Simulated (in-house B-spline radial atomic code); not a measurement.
Spin-orbit splittings of orbital energies (j = l + 1/2 less j = l - 1/2) and ratios of mean radii (lower j over upper j) along the 110-electron series, configuration [Rn] 5f14 6d9 7s1. Computed with a radial B-spline atomic code at the basis-set limit: Dirac-Hartree-Fock, average of the configuration, finite nuclei.

For ions that NIST doesn't list, the configuration is carried over from the isoelectronic series.

```json
{"ion": "Ds", "Z": "110", "splitting of 5d (eV)": "27.765", "radius ratio of 5d": "0.95924", "splitting of 6d (eV)": "2.4808", "radius ratio of 6d": "0.90896", "splitting of 5p (eV)": "188.89", "radius ratio of 5p": "0.85532"}
{"ion": "Rg+", "Z": "111", "splitting of 5d (eV)": "29.416", "radius ratio of 5d": "0.95886", "splitting of 6d (eV)": "2.9309", "radius ratio of 6d": "0.92677", "splitting of 5p (eV)": "201.4", "radius ratio of 5p": "0.85231"}
{"ion": "Cn2+", "Z": "112", "splitting of 5d (eV)": "31.147", "radius ratio of 5d": "0.95848", "splitting of 6d (eV)": "3.4605", "radius ratio of 6d": "0.93543", "splitting of 5p (eV)": "214.68", "radius ratio of 5p": "0.84923"}
{"ion": "Fl4+", "Z": "114", "splitting of 5d (eV)": "34.856", "radius ratio of 5d": "0.95769", "splitting of 6d (eV)": "4.6681", "radius ratio of 6d": "0.94413", "splitting of 5p (eV)": "243.75", "radius ratio of 5p": "0.8428"}
{"ion": "Mc5+", "Z": "115", "splitting of 5d (eV)": "36.839", "radius ratio of 5d": "0.95729", "splitting of 6d (eV)": "5.3349", "radius ratio of 6d": "0.94662", "splitting of 5p (eV)": "259.67", "radius ratio of 5p": "0.83945"}
{"ion": "Lv6+", "Z": "116", "splitting of 5d (eV)": "38.911", "radius ratio of 5d": "0.95688", "splitting of 6d (eV)": "6.042", "radius ratio of 6d": "0.94847", "splitting of 5p (eV)": "276.57", "radius ratio of 5p": "0.836"}
{"ion": "Ts7+", "Z": "117", "splitting of 5d (eV)": "41.073", "radius ratio of 5d": "0.95647", "splitting of 6d (eV)": "6.7892", "radius ratio of 6d": "0.94987", "splitting of 5p (eV)": "294.54", "radius ratio of 5p": "0.83246"}
{"ion": "Og8+", "Z": "118", "splitting of 5d (eV)": "43.328", "radius ratio of 5d": "0.95605", "splitting of 6d (eV)": "7.577", "radius ratio of 6d": "0.95096", "splitting of 5p (eV)": "313.63", "radius ratio of 5p": "0.8288"}
```

(1) With what power of Z does the column «splitting of 5d (eV)» change over this range?

Results:

(1) A fit of the logarithm of its size against log Z from Z = 110 to 118 has slope 6.34. An unscreened hydrogenic electron would give 4 at low Z; screening makes the apparent power larger near the neutral end, and relativity raises it again at high Z.

Cost: 8 timed runs behind this needed 1.9 to 3.8 s of wall time each (median 2.1 s), on one thread (processor not recorded).
